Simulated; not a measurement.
Question: These are the eigenvalues of the occupied orbitals of an atom or ion with whole-number occupations (Ry). Calculated with a radial shooting solver on a logarithmic mesh with Libxc functionals: scalar-relativistic Kohn-Sham, r2SCAN, spin-polarised, spherical densities, finite nucleus; meta-GGA in the generalised Kohn-Sham scheme; Fermi nuclear charge, rms radius of each element as measured or else 0.836 A^(1/3) + 0.57 fm.

1s down: -7270.948
1s up: -7270.947
2s up: -1342.040
2s down: -1341.953
2p up: -1141.023
2p down: -1140.952
3s up: -344.4282
3s down: -344.3123
3p up: -287.3597
3p down: -287.2339
3d up: -232.4997
3d down: -232.3668
4s up: -96.65175
4s down: -96.43923
4p up: -77.78550
4p down: -77.59110
4d up: -56.98087
4d down: -56.77356
4f up: -34.41685
4f down: -34.18294
5s up: -32.02008
5s down: -31.61234
5p up: -26.17935
5p down: -25.72668
5d up: -19.35339
5d down: -18.87645

Which element is it, and in what charge state? The configuration may be excited. Open shells, if any, are filled with parallel spins first.

Answer: Z = 86, radon, charge +13: Rn13+ in [Xe] 4f13 5d6. The list shows which subshells hold electrons but not how many an open one holds; the 1s level, -3635.5 hartree, gives Z - s = 85.3 by -(Z - s)^2/2, which with screening and relativity narrows Z to a few neighbours, and the depths of the outer levels then fix element, charge and occupations together.

The calculation behind this needed 0.3 s of wall time on one thread (processor not recorded).
